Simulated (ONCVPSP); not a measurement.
Pseudopotential generation for Si: ONCV, revPBE, scalar-relativistic.

* Element: Si
* Generator: ONCVPSP 4.0.1
* Type: optimised norm-conserving Vanderbilt (ONCV)
* Functional: revPBE
* Relativity: scalar-relativistic
* Frozen core: [Ne]
* Valence charge: 4
* Reference configuration: 3s2 3p2
* Partial waves: 3s: rc 2.00 bohr, ncon 4, nbas 7, qcut 3.9 1/bohr, 3 projectors, debl 3.9 Ha; 3p: rc 2.00 bohr, ncon 4, nbas 7, qcut 3.9 1/bohr, 1 projector; d scattering state at 0.08 Ha: rc 1.55 bohr, ncon 4, nbas 7, qcut 5.5 1/bohr, 2 projectors, debl 1.2 Ha
* Local potential: polynomial inside 1.00 bohr (lpopt 5, dvloc0 3 Ha)
* Core correction: none

What the tests gave:

* Cutoffs needed: 6.9 Ha and 21 Ha (the cutoffs (Ha) at which the residual kinetic energy of the hardest occupied pseudo-wave falls to 1 and 0.1 mHa per electron) The cutoffs count occupied waves only; projector 3 of the s channel, the hardest unoccupied one, needs 41 Ha at the loose tolerance.
* Ghost test: no bound ghost flagged; GHOST(+) flagged for s at 292.2 eV
* Largest excitation error: -35 meV (all-electron minus pseudo) for 3s1 3p0, out of 4 test configurations

Generation and tests took about 2.3 s on one core of a shared server CPU.
